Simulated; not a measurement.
Question: These are the eigenvalues of the occupied orbitals of an atom or ion with whole-number occupations (eV). Calculated with a radial shooting solver on a logarithmic mesh with Libxc functionals: Dirac Kohn-Sham, PBE, spin-unpolarised, spherical densities, finite nucleus; Fermi nuclear charge, rms radius of each element as measured or else 0.836 A^(1/3) + 0.57 fm.

1s1/2: -105697.3
2s1/2: -24810.08
2p1/2: -24253.03
2p3/2: -21412.52
3s1/2: -10237.48

Which element is it, and in what charge state? The configuration may be excited. Open shells, if any, fill j = l - 1/2 first.

Answer: Z = 86, radon, charge +75: Rn75+ in [Ne] 3s1. The list shows which subshells hold electrons but not how many an open one holds; the 1s level, -3884.3 hartree, gives Z - s = 88.1 by -(Z - s)^2/2, which with screening and relativity narrows Z to a few neighbours, and the depths of the outer levels then fix element, charge and occupations together.

Cost: the calculation behind this took 0.04 s (wall time) on one thread (processor not recorded).
